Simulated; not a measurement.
A set of 12 reactions (redistribution), with CCSD(T)/CBS values in kJ/mol:

```
                                                                                                             reaction      ΔE
                                     `O[SiH]([AlH2])S` + `N/C=[CH]/[SnH3]` → `[AlH2]/[CH]=[CH]/[SnH3]` + `N[SiH](O)S`  -106.8
                                      `[F][GeH2][GeH3]` + `[F][Al]([F])[Br]` → `[F][GeH]([F])[GeH3]` + `[F][AlH][Br]`   104.9
                                                         `NB(O)F` + `[CH3][GaH][NH]CF` → `NB(O)NCF` + `[CH3][GaH][F]`     8.3
                    `[F][Ge][F]` + `[SiH3][O][Mg][N]([SiH3])[SiH3]` → `[F][Ge][N]([SiH3])[SiH3]` + `[F][Mg][O][SiH3]`   -41.9
                                 `C[SiH](Cl)N[SiH2]Cl` + `F[SiH2][AlH2]` → `F[SiH2][SiH2]Cl` + `C[SiH](Cl)[NH][AlH2]`   -37.0
                                      `C[O][Mg][Cl]` + `C[S][SnH]([Cl])[Cl]` → `C[S][Mg][Cl]` + `C[O][SnH]([Cl])[Cl]`    45.5
                                        `C[SiH](Cl)[NH][AlH2]` + `CO[SiH2]CF` → `CO[SiH](C)Cl` + `FC[SiH2][NH][AlH2]`   -25.1
                                                              `C=C[Se][SiH2]C` + `N=CBN` → `C[SiH2]BN` + `C=C[Se]C=N`   109.1
`[CH3][Ti]([NH2])([OH])[F]` + `[NH]=[W](=[NH])([OH])[OH]` → `[CH3][Ti]([OH])([OH])[F]` + `[NH]=[W](=[NH])([NH2])[OH]`   -32.3
                                      `C[SiH2]S[SiH](Cl)Cl` + `CC1=C[SiH2]1` → `C[SiH2]C1=C[SiH2]1` + `CS[SiH](Cl)Cl`    74.5
                           `[OH][Ge]([OH])([OH])[Cl]` + `[SiH3][SiH2]CS` → `[OH][Ge]([OH])([SiH3])[Cl]` + `O[SiH2]CS`   -77.8
                                             `C[SiH](F)Br` + `[OH][Al]([F])[SH]` → `C[SiH](F)S` + `[OH][Al]([F])[Br]`    -9.1
```

Calculated with an electronic-structure code (gas phase, PBE0-D4/def2-TZVP geometries, no zero-point term in ΔE). CCSD(T)/CBS adds triple-zeta CCSD(T) − MP2 to the extrapolated MP2 energy (def2 sets, frozen cores). This one scheme is used for every species. Double bonds are as drawn, so ΔE can hold a change between cis and trans. Functionals use def2-TZVPP. B3LYP here is the variant with VWN-RPA as its local correlation; programs differ in this. def2 core potentials past Kr. For Br, Ga, Ge, Mg, Se, Sn, Ti, W outer-core shells are correlated without core-valence functions, which leaves a few kJ/mol of doubt a bond. Scalar relativity is left out up to krypton. One conformer a species, not always the lowest. Close contacts that the SMILES don't draw, and that count in the energies: S···Al 2.49 Å in `O[SiH]([AlH2])S`; Al···F 2.01 Å in `FC[SiH2][NH][AlH2]`.

(1) Give the mean, mean absolute and largest difference (level minus CCSD(T)/CBS, kJ/mol) for: B3LYP-D4, ωB97M-V, B2PLYP, PBE, PBE0, B3LYP, MP2/def2-TZVPP, CCSD/def2-TZVPP, CCSD(T)/def2-TZVPP, MP2/def2-QZVPP, SCS-MP2/def2-QZVPP, HF/CBS(def2), MP2/CBS(def2), CCSD/CBS(def2). (Estimate.)

The largest T1 diagnostic in the set is 0.023, for `[CH3][Ti]([NH2])([OH])[F]` (customary mark 0.02).

CCSD(T)/CBS is a level of theory with its own doubt, and the functionals carry their triple-zeta basis error, so these figures describe this set and don't rank the functionals.

## Answers

(1) Computed: 
```csv
level,mean,mean absolute,largest
B3LYP-D4,-0.9,4.2,10.0
ωB97M-V,-1.2,2.7,-8.7
B2PLYP,-1.6,3.3,-8.5
PBE,1.2,10.4,45.7
PBE0,1.6,7.0,32.3
B3LYP,-1.4,6.1,-13.9
MP2/def2-TZVPP,-0.9,2.8,-7.5
CCSD/def2-TZVPP,-0.6,2.5,7.2
CCSD(T)/def2-TZVPP,-0.6,2.6,8.1
MP2/def2-QZVPP,-0.6,2.8,-6.4
SCS-MP2/def2-QZVPP,-1.3,2.2,-9.9
HF/CBS(def2),-2.0,7.4,-29.6
MP2/CBS(def2),-0.2,3.3,6.7
CCSD/CBS(def2),0.0,1.4,-6.1
```

Wall-clock times of runs on species here (3 to 15 atoms): PBE0-D4/def2-TZVPP single point (47 runs), 0.55 to 9.5 s each on 2 to 8 threads, plus one NVIDIA H100 GPU for 5 of the runs; B97M-V/def2-TZVPP single point (33 runs), 1.4 to 22 s each on 2 to 8 threads, plus one NVIDIA H100 GPU for 2 of the runs; wB97M-V/def2-TZVPP single point (47 runs), 1.8 to 32 s each on 2 to 8 threads, plus one NVIDIA H100 GPU for 5 of the runs; MP2/def2-QZVPP single point (44 runs), 2.8 to 39 s each on 2 to 8 threads, plus one NVIDIA H100 GPU for 9 of the runs; PBE0-D4/def2-TZVP relaxation (47 runs), 3.1 s to 2.2 min each on 2 to 8 threads, plus one NVIDIA H100 GPU for 7 of the runs; PBE0-D4/def2-TZVP vibrational analysis (32 runs), 3.8 s to 8.4 min each on 2 to 8 threads, plus one NVIDIA H100 GPU for 3 of the runs. They ran on various AMD EPYC, Arm Neoverse and Intel Xeon processors (where recorded). Some hosts and some GPUs were shared, so the times are rough. The program was a development build.
